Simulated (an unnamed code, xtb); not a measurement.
One start relaxed at several levels (xtb for GFN2-xTB, else the unnamed code in def2-TZVP; correlated levels with the program's default frozen cores; the unnamed code runs restricted): GeOCl2, start shape: trigonal planar.

```xyz
4

Ge    -0.0073     0.1019    -0.0935
O     -0.0970     1.3517    -1.2407
Cl    -1.8005    -0.3906     1.1781
Cl     1.9048    -1.0629     0.1561
```
Charge 0, spin multiplicity 1.

MP2 started from a stationary point reached with PBE0/def2-TZVP. Bonds are judged by distance (1.2 times the sum of covalent radii, 1.32 for bridging hydrogen, 1.5 where pieces are held stiffly; atoms across a flat four-ring of two O, N, S or halogen bridges, and doubly bridged s-block atoms, are not joined).

| level | first stationary point | lowering from it (kcal/mol) | final structure | point group | Cl–Ge bonds (Å) | Ge–O bonds (Å) | lowest mode (cm⁻¹) | rough cost (core-s, shared machine) |
|---|---|---|---|---|---|---|---|---|
| GFN2-xTB | minimum | 0.0 | same bonds, trigonal planar | C2v | 2.087 | 1.581 | 132 | - |
| PBE | minimum | 0.0 | same bonds, trigonal planar | C2v | 2.137 | 1.645 | 148 | 30 |
| PBE0 | minimum | 0.0 | same bonds, trigonal planar | C2v | 2.110 | 1.623 | 157 | 50 |
| MP2 | minimum | 0.0 | same bonds, trigonal planar | C2v | 2.108 | 1.632 | 162 | 100 (from a pre-relaxed start) |
